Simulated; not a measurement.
Reactions of C₂H₆GeOSi, SMILES `C#C[O][GeH2][SiH3]`.

Gas-phase electronic energies from the program, PBE0-D4/def2-TZVP geometries. CCSD(T)/CBS is the MP2 limit (def2-TZVPP, def2-QZVPP) plus CCSD(T) − MP2 in def2-TZVPP, frozen cores. This one scheme is used for every species. For Ga, Ge, Se outer-core shells are correlated without core-valence functions, which leaves a few kJ/mol of doubt a bond. Scalar relativity is left out up to krypton. One conformer a species, not always the lowest.

Problem. Order these by ΔE at CCSD(T)/CBS, lowest first. (An estimate is asked.)
A. `C#C[O][GeH2][SiH3]` + HCl → `[SiH3][GeH2][Cl]` + `C#CO`
B. `C#C[O][GeH2][SiH3]` + `C#CC` → `C#[C][GeH2][SiH3]` + `C#COC`
C. `C#C[O][GeH2][SiH3]` + `C[Se][GaH][Cl]` → `[SiH3][Se][GaH][Cl]` + `C#C[O][GeH2][CH3]`
D. `C#C[O][GeH2][SiH3]` + H–F → `[F][GeH2][SiH3]` + `C#CO`
E. `C#C[O][GeH2][SiH3]` → `O[SiH2]C#[C][GeH3]`
F. `C#C[O][GeH2][SiH3]` + CH₄ → `C#C[O][GeH2][CH3]` + SiH₄
G. `C#C[O][GeH2][SiH3]` + `CC(F)([SiH3])[SiH3]` → `FC([SiH3])([SiH3])[SiH3]` + `C#C[O][GeH2][CH3]`
H. `C#C[O][GeH2][SiH3]` + silanol → `[SiH3][O][GeH2][SiH3]` + `C#CO`

Solution. E (-193.0 kJ/mol), C (-96.1 kJ/mol), A (-30.7 kJ/mol), G (-14.8 kJ/mol), D (-5.1 kJ/mol), H (+5.9 kJ/mol), F (+20.7 kJ/mol), B (+83.2 kJ/mol).

Largest T1 diagnostic: 0.013, for `C#C[O][GeH2][SiH3]`.

Wall times of runs on species here: MP2/def2-QZVPP single point (12 runs), 4.3 to 39 s each. They ran on 2 to 4 threads of various AMD EPYC, Arm Neoverse and Intel Xeon processors (where recorded), plus one NVIDIA H100 GPU for 3 of the runs. Some shared hosts and GPUs; development build.
